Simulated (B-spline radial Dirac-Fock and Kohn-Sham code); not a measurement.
**Neutral mendelevium: differential elastic cross section for electrons at 436 eV**

Level of theory: relativistic (Dirac) partial waves in the static field of the Dirac-Fock atom with Furness-McCarthy exchange, without polarisation or absorption potentials; a radial B-spline solver.

| θ (°) | dσ/dΩ (Å²/sr) | Sherman function |
| --- | --- | --- |
| 5 | 23.7 | -0.003 |
| 10 | 5.93 | -0.007 |
| 15 | 1.99 | 0.003 |
| 20 | 1.25 | 0.038 |
| 25 | 1.01 | 0.065 |
| 30 | 0.726 | 0.084 |
| 35 | 0.375 | 0.105 |
| 40 | 0.108 | 0.112 |
| 45 | 0.0176 | -0.580 |
| 50 | 0.0879 | -0.236 |
| 55 | 0.223 | -0.084 |
| 60 | 0.320 | -0.026 |
| 65 | 0.322 | 0.013 |
| 70 | 0.237 | 0.054 |
| 75 | 0.120 | 0.118 |
| 80 | 0.0306 | 0.262 |
| 85 | 0.00360 | -0.840 |
| 90 | 0.0329 | -0.461 |
| 95 | 0.0838 | -0.295 |
| 100 | 0.117 | -0.249 |
| 105 | 0.114 | -0.247 |
| 110 | 0.0783 | -0.283 |
| 115 | 0.0364 | -0.372 |
| 120 | 0.0128 | -0.336 |
| 125 | 0.0173 | 0.205 |
| 130 | 0.0393 | 0.223 |
| 135 | 0.0570 | 0.189 |
| 140 | 0.0534 | 0.184 |
| 145 | 0.0291 | 0.227 |
| 150 | 0.00454 | 0.480 |
| 155 | 0.00904 | -0.250 |
| 160 | 0.0635 | -0.088 |
| 165 | 0.166 | -0.043 |
| 170 | 0.288 | -0.022 |
| 175 | 0.387 | -0.010 |

The total elastic cross section is 4.08 Å², the first transport cross section 1.09 Å² and the second, weighted with (3/2) sin²θ, 1.53 Å². The mean deflection is ⟨1 − cos θ⟩ = 0.267, and 9.9 % of the collisions scatter beyond 90°.

On this grid of angles the cross section has minima near 45°, 85°, 120°, 150°, from interference among the few low partial waves with large phase shifts.

Values without a named source are computed, but for edge energies of neutral atoms, which are taken from tables.
